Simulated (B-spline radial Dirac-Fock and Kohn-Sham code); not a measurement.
# Form factor and incoherent scattering function of Po

System: neutral polonium, configuration 1s2 2s2 2p6 3s2 3p6 3d10 4s2 4p6 4d10 4f14 5s2 5p6 5d10 6s1 6p5 (not the ground configuration).

Input of the calculation (task.json; shells as n, l, electrons):

```json
{"items": [{
  "Z": 84,
  "q": 0,
  "cfg": [[1, 0, 2], [2, 0, 2], [2, 1, 6], [3, 0, 2], [3, 1, 6], [3, 2, 10], [4, 0, 2], [4, 1, 6], [4, 2, 10], [4, 3, 14], [5, 0, 2], [5, 1, 6], [5, 2, 10], [6, 0, 1], [6, 1, 5]],
  "A": 209,
  "rrms": 5.5628,
  "do": ["scatter"],
  "s": [0.0, 0.05, 0.1, 0.15, 0.2, 0.25, 0.3, 0.35, 0.4, 0.45, 0.5, 0.6, 0.7, 0.8, 0.9, 1.0, 1.1, 1.2, 1.4, 1.6, 1.8, 2.0, 2.5, 3.0, 3.5, 4.0, 5.0, 6.0],
  "pz": [0, 0.1, 0.2, 0.3, 0.4, 0.5, 0.6, 0.8, 1.0, 1.2, 1.4, 1.6, 1.8, 2.0, 2.5, 3.0, 4.0, 5.0, 7.0, 10.0, 15.0, 20.0, 30.0, 40.0, 60.0, 100.0],
  "hv_scatter": [1000, 2000, 5000, 10000, 20000, 30000, 100000, 200000]
}]}
```

Launch: `python xray_run.py task.json out`

These are calculated numbers from a B-spline atomic structure program; the model is Dirac-Fock orbitals of the configuration average with a finite nucleus. f₀ is the Fourier transform of the spherical electron density, S the Waller-Hartree incoherent function, and s = sin θ/λ.

```tsv
s (Å⁻¹)	f₀	S
0	84.000	0.000
0.05	82.606	1.730
0.1	79.144	5.069
0.15	74.922	8.195
0.2	70.737	11.078
0.25	66.809	13.765
0.3	63.122	16.194
0.35	59.637	18.425
0.4	56.347	20.560
0.45	53.262	22.651
0.5	50.396	24.703
0.6	45.329	28.634
0.7	41.060	32.233
0.8	37.412	35.426
0.9	34.214	38.205
1	31.347	40.630
1.1	28.752	42.790
1.2	26.405	44.766
1.4	22.448	48.354
1.6	19.451	51.593
1.8	17.277	54.551
2	15.708	57.249
2.5	13.064	62.792
3	10.893	66.723
3.5	8.911	69.545
4	7.318	71.702
5	5.445	74.859
6	4.570	77.047
```

f₀ starts at the number of electrons, 84, and has fallen to half at s ≈ 0.68 Å⁻¹. The sum of ⟨r²⟩ over the electrons is 79.70 bohr². It fixes the forward electron scattering factor, f_e(0) = (a₀/3)Σ⟨r²⟩ = 14.059 Å.
